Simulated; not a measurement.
Os I, configuration [Xe] 4f14 5d6 6s1 5f1 (not the ground configuration).

Method: Dirac Kohn-Sham, LDA (Slater exchange, Perdew-Wang correlation), spin-unpolarised, spherical densities, point nucleus; open shells fill j = l - 1/2 first; computed with a radial shooting solver on a logarithmic mesh with Libxc functionals.

Energy parts (hartree):
part                       energy
total                 -17271.6295
kinetic                19606.8425
electron-nucleus      -43275.7116
Hartree                 6727.9569
exchange-correlation    -330.7173

Orbitals (lengths in bohr, moments of r in powers of bohr; <r^-3> diverges for s and p1/2; r(90%) holds 90 % of the orbital's charge):
| orbital | occ. | eigenvalue (hartree) | <r^-3> | r(90%) | <r^2> |
|---|---|---|---|---|---|
| 1s1/2 | 2 | -2708.982 | - | 0.0324 | 0.0004338 |
| 2s1/2 | 2 | -471.6781 | - | 0.116 | 0.006590 |
| 2p1/2 | 2 | -451.6954 | - | 0.102 | 0.004687 |
| 2p3/2 | 4 | -395.4777 | 17900 | 0.113 | 0.005883 |
| 3s1/2 | 2 | -109.9091 | - | 0.285 | 0.04296 |
| 3p1/2 | 2 | -100.9614 | - | 0.276 | 0.03930 |
| 3p3/2 | 4 | -88.70495 | 4092 | 0.297 | 0.04583 |
| 3d3/2 | 4 | -73.68319 | 711.1 | 0.270 | 0.03535 |
| 3d5/2 | 6 | -71.02645 | 598.9 | 0.276 | 0.03714 |
| 4s1/2 | 2 | -23.34135 | - | 0.621 | 0.2109 |
| 4p1/2 | 2 | -19.58940 | - | 0.634 | 0.2164 |
| 4p3/2 | 4 | -16.70137 | 964.7 | 0.683 | 0.2510 |
| 4d3/2 | 4 | -10.53785 | 148.3 | 0.723 | 0.2700 |
| 4d5/2 | 6 | -10.00295 | 122.1 | 0.740 | 0.2827 |
| 4f5/2 | 6 | -2.19312 | 23.63 | 0.902 | 0.3768 |
| 4f7/2 | 8 | -2.08990 | 22.49 | 0.917 | 0.3885 |
| 5s1/2 | 2 | -3.58838 | - | 1.44 | 1.138 |
| 5p1/2 | 2 | -2.42817 | - | 1.60 | 1.369 |
| 5p3/2 | 4 | -1.97474 | 148.5 | 1.75 | 1.637 |
| 5d3/2 | 4 | -0.48281 | 11.52 | 2.70 | 3.534 |
| 5d5/2 | 2 | -0.44281 | 9.097 | 2.82 | 3.827 |
| 5f5/2 | 1 | -0.01610 | 0.0004382 | 24.2 | 328.8 |
| 5f7/2 | 0 | -0.01610 | 0.0004389 | 24.2 | 328.8 |
| 6s1/2 | 1 | -0.42859 | - | 4.05 | 8.679 |

The highest occupied level is 5f5/2 at -0.438 eV. Summed over all electrons, <r^2> = 381.6 bohr^2, which gives a Langevin (diamagnetic) susceptibility term of -302 x 10^-6 cm^3/mol.

The calculation behind this took 0.19 s of wall time on one thread (processor not recorded).
